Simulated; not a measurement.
Reactions of `OP([SiH3])[SiH3]`.

Computed with an electronic-structure code on PBE0-D4/def2-TZVP structures; ΔE is electronic, products minus reactants. CCSD(T)/CBS adds triple-zeta CCSD(T) − MP2 to the extrapolated MP2 energy (def2 sets, frozen cores). For Ge, Se outer-core shells are correlated without core-valence functions, which leaves a few kJ/mol of doubt a bond. Scalar relativity is left out up to krypton. Each species was taken in one conformer, which may not be the lowest.

Q: Order these by ΔE at CCSD(T)/CBS, lowest first. (An estimate is asked.)
A. `OP([SiH3])[SiH3]` + `F[Si](F)(F)S` → `OP([SiH3])S` + `F[Si](F)(F)[SiH3]`
B. `OP([SiH3])[SiH3]` + `O[CH2][AlH][Cl]` → `[SiH3]O[CH2][AlH][Cl]` + `OP[SiH3]`
C. `OP([SiH3])[SiH3]` + `[AlH2][GeH3]` → `O[P]([AlH2])[SiH3]` + `[SiH3][GeH3]`
D. `OP([SiH3])[SiH3]` + `BOC` → `BOC[SiH3]` + `OP[SiH3]`
E. `OP([SiH3])[SiH3]` + `N=[CH][AlH2]` → `N=[C]([AlH2])[SiH3]` + `OP[SiH3]`
F. `OP([SiH3])[SiH3]` + `NC(Cl)=[Se]` → `[SiH3]NC(Cl)=[Se]` + `OP[SiH3]`

A: B (-78.1 kJ/mol), F (-30.0 kJ/mol), C (-17.4 kJ/mol), E (+28.6 kJ/mol), D (+37.8 kJ/mol), A (+47.1 kJ/mol).

Largest T1 diagnostic: 0.016, for `NC(Cl)=[Se]`.

Wall-clock times of runs on species here (6 to 11 atoms): PBE0-D4/def2-TZVP relaxation (16 runs), 3.3 to 71 s each; PBE0-D4/def2-TZVP vibrational analysis (14 runs), 26 s to 3.7 min each. They ran on 2 to 4 threads of various AMD EPYC, Arm Neoverse and Intel Xeon processors (where recorded). Some hosts were shared with other jobs. The program was a development build.
